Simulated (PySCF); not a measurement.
**Exercise with solution: chemical shift, span and skew from a shielding tensor**

C3H5BN2, SMILES N1C=CB(N)C=1. Atoms are numbered in the order of the coordinates below, not of the SMILES.

```xyz
11

N     -0.0098    -2.1637     0.0000
B     -0.0379    -0.7691     0.0000
C     -1.2513     0.2295     0.0000
C     -0.6582     1.4513     0.0000
N      0.7991     1.4727     0.0000
C      1.2167     0.2439     0.0000
H      0.8567    -2.7041     0.0000
H     -0.8512    -2.7428     0.0000
H     -2.3407     0.0857     0.0000
H     -1.1539     2.4367     0.0000
H      2.3096     0.0590     0.0000
```

Geometry optimised at PBE-D3(BJ)/def2-SVP. The structure was generated by enumeration, and PubChem lists no compound with its InChIKey, so it may never have been made. The values are those of a single conformer.

GIAO shieldings from PBE/pcSseg-1 (PySCF), non-relativistic, no solvent. The symmetric part of the tensor of N5, the ring nitrogen, has the principal values -623.5, -177.5, 197.1 ppm. The same nucleus in NH3 has σ = 267.0 ppm at this level (PySCF, at its B3LYP-D3(BJ)/def2-TZVP geometry).

Question: Work out the isotropic shielding, the ¹⁵N shift against NH3, the span and the skew.

Answer: 
σ(iso) = (σ11 + σ22 + σ33)/3 = -201.3 ppm. δ = σ(ref) − σ(iso) = 267.0 − (-201.3) = 468.3 ppm.
Span Ω = σ33 − σ11 = 820.6 ppm. Skew κ = 3(σ(iso) − σ22)/Ω = -0.09. Tumbling in solution averages the tensor to δ; in a static solid the shielding alone would spread this spin-1/2 line over Ω.
